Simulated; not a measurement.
Es2+, configuration [Hg] 5f11 6p5.5 7s0.5 (fractional occupations, a model configuration). Method: scalar-relativistic Kohn-Sham, BP86, spin-unpolarised, spherical densities, point nucleus; computed with a radial shooting solver on a logarithmic mesh with Libxc functionals. Some entries of the table are withheld. Estimate them.

orbital,occ.,eigenvalue (Ry),<r> (bohr)
1s,2,-10246.20,0.01216
2s,2,(1),0.05104
2p,6,-1589.049,0.04872
3s,2,-510.2946,0.1320
3p,6,(2),0.1382
3d,10,-325.9818,0.1262
4s,2,-136.2597,0.2837
4p,6,(3),0.3093
4d,10,-71.88685,0.3197
4f,14,-40.96892,0.3100
5s,2,-32.08580,(4)
5p,6,-21.23951,0.6550
5d,10,-10.90258,0.7581
6s,2,-5.52013,(5)
6p,5.5,-3.02155,(6)
5f,11,-1.56655,1.131
7s,0.5,-1.21512,3.188

Answer. 
(1) 2s eigenvalue (Ry): -1972.598
(2) 3p eigenvalue (Ry): -405.7509
(3) 4p eigenvalue (Ry): -102.2685
(4) 5s <r> (bohr): 0.5772
(5) 6s <r> (bohr): 1.272
(6) 6p <r> (bohr): 1.608

Timing: the run behind this took 0.2 s (wall time) on one thread (processor not recorded).
